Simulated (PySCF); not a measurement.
PySCF was given this input:
```python
from pyscf import gto, scf
from pyscf.geomopt import geometric_solver
from pyscf.hessian import thermo

mol = gto.Mole()
mol.atom = '''
    O     0.52038037    1.10899932    0.47787017
    C     0.07362476    0.04155692    0.01629218
    N     0.97908963   -0.79537771   -0.38307541
    C    -1.37266602   -0.31112209   -0.09746586
    H    -1.87439289    0.42856119   -0.71790388
    H    -1.47291315   -1.29927869   -0.53410739
    H    -1.82638734   -0.28731230    0.89115672
    H     1.95127056   -0.52892976   -0.29353686
'''
mol.basis = 'sto-3g'
mol.spin = 1
mol.verbose = 3
mol.build()

def method(m):
    mf = scf.UHF(m)
    return mf

conv, mol_eq = geometric_solver.kernel(method(mol), maxsteps=100, convergence_set='GAU_TIGHT')
print('optimisation converged:', conv)
print(mol_eq.tostring(format='xyz'))
mf = method(mol_eq)
mf.kernel()
hess = mf.Hessian().kernel()
freq = thermo.harmonic_analysis(mf.mol, hess)
thermo.dump_normal_mode(mf.mol, freq)
th = thermo.thermo(mf, freq['freq_au'], 298.15, 101325)
thermo.dump_thermo(mf.mol, th)
```

Q: What does this run give for the HOMO energy, zero-point energy, nuclear repulsion energy, number of basis functions, Mulliken (on the basis functions themselves) charges in atom order?

A: 
| Item | Result |
|---|---|
| HOMO energy | -8.79 eV |
| zero-point energy | 42.9 kcal/mol |
| nuclear repulsion energy | 111.9030 Eh |
| number of basis functions | 24 |
| Mulliken (on the basis functions themselves) charges in atom order | O1 -0.17, C2 0.22, N3 -0.26, C4 -0.20, H5 0.08, H6 0.09, H7 0.08, H8 0.16 |

The optimised structure is a saddle point, not a minimum: it has one imaginary mode, of about 30 cm⁻¹ in size, which the zero-point energy leaves out. The UHF state is strongly spin-contaminated (⟨S²⟩ = 1.08, well above the value of a pure doublet), and it isn't shown to be the lowest. The HOMO is the highest occupied level of either spin, here a beta one.
